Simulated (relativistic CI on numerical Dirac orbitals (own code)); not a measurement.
Radial Dirac CI calculation of Mt.

Command:

```sh
python run_levels.py task.json out
```

Input:

```
atom Mt  Z=109  charge=0  electrons=109
nucleus A=277  rms_radius_fm=6.0196
hamiltonian dirac-coulomb  breit=on  qed=on  c_scale=2
orbitals kli  potential=per-configuration
slater_scale 1
correlation none
mixing on
grid step=0.0125 r_max=323.6
scf mixing=0.4 start=green max_iterations=150 tolerance=2e-08 node_fill=0.05
configurations
  [Rn] 5f14 6d7 7s2
  [Rn] 5f14 6d8 7s
  [Rn] 5f14 6d9
end
```

Output:

```
SCF 1: [Rn] 5f14 6d7 7s2
 iter      energy (Ha)   residual   last orbital (Ha)
    1    -39396.019697   1.06e+00     -0.36656
    2    -39400.415841   4.88e-01     -0.24528
    3    -39400.906149   2.48e-01     -0.24128
    4    -39401.049985   1.83e-02     -0.24989
    5    -39401.049141   5.49e-03     -0.24689
    6    -39401.049840   1.14e-03     -0.24424
    7    -39401.049990   1.88e-04     -0.24443
    8    -39401.049984   1.87e-05     -0.24439
    9    -39401.049974   5.74e-05     -0.24439
   10    -39401.049982   1.76e-06     -0.24440
   11    -39401.049982   4.57e-07     -0.24440
   12    -39401.049982   9.75e-09     -0.24440
SCF 2: [Rn] 5f14 6d8 7s
 iter      energy (Ha)   residual   last orbital (Ha)
    1    -39395.601419   1.16e+00     -0.36656
    2    -39400.535489   4.87e-01     -0.22993
    3    -39401.019596   2.52e-01     -0.22144
    4    -39401.170722   2.39e-02     -0.22585
    5    -39401.169117   5.24e-03     -0.22241
    6    -39401.169942   5.98e-04     -0.21999
    7    -39401.169913   7.93e-05     -0.21977
    8    -39401.169913   2.58e-05     -0.21974
    9    -39401.169913   1.61e-05     -0.21973
   10    -39401.169915   3.38e-06     -0.21974
   11    -39401.169915   2.32e-07     -0.21974
   12    -39401.169915   1.61e-08     -0.21974
SCF 3: [Rn] 5f14 6d9
 iter      energy (Ha)   residual   last orbital (Ha)
    1    -39395.049190   1.21e+00     -0.80721
    2    -39400.581122   4.86e-01     -0.31044
    3    -39401.069662   2.52e-01     -0.28032
    4    -39401.224130   3.18e-02     -0.30933
    5    -39401.220389   5.09e-03     -0.29964
    6    -39401.221929   2.30e-03     -0.30262
    7    -39401.221633   1.02e-03     -0.30060
    8    -39401.221700   2.18e-04     -0.30108
    9    -39401.221720   8.60e-05     -0.30113
   10    -39401.221730   5.89e-07     -0.30118
   11    -39401.221730   2.48e-07     -0.30118
   12    -39401.221730   3.69e-09     -0.30118
orbital energies (Ha): 5f5/2 -2.4430  5f7/2 -2.3939  6s -2.7847  6p1/2 -1.8604  6p3/2 -1.6775  6d3/2 -0.3827  6d5/2 -0.3613  7s -0.2444
configuration averages (Ha): Dirac-Coulomb, Breit, QED
  6d7 7s2                     -39401.049982   14.920752   23.116943
  6d8 7s                      -39401.169915   14.920575   23.116455
  6d9                         -39401.221730   14.920409   23.116045
levels: no., configuration, term, J, E (cm-1), weight
   1 6d9                    2D   5/2              0.0  0.89
   2 6d8 7s                 4F   9/2           3237.6  0.99
   3 6d9                    2D   3/2           3283.6  0.81
   4 6d8 7s                 4F   7/2           5502.4  0.95
   5 6d8 7s                 4F   5/2           7447.9  0.97
   6 6d8 7s                 4F   3/2           8748.2  0.91
   7 6d8 7s                 2F   7/2          12379.5  0.93
   8 6d8 7s                 4P   5/2          13799.1  0.53
   9 6d8 7s                 2F   5/2          15762.1  0.64
  10 6d8 7s                 4P   3/2          16045.6  0.68
  11 6d8 7s                 4P   1/2          17131.9  0.98
  12 6d8 7s                 4P   3/2          18156.6  0.32
  13 6d8 7s                 2D   5/2          20363.0  0.63
  14 6d8 7s                 2P   1/2          21249.6  0.82
lowest total energy -39363.202827 Ha
end: converged
```

Against the reference input this run has: speed of light × 2. The reference run ends at -43802.836219 Ha with Breit and QED terms. With a changed speed of light or nuclear radius the levels are not those of the real ion, and the QED model is not rescaled.

With so few configurations and no correlation, terms lie too far apart (by 10 to 50 % or more near neutrality), their order can be wrong, and levels of other configurations are missing. Terms and fine structure of an open d or f shell near neutrality can be off by tens of per cent either way.
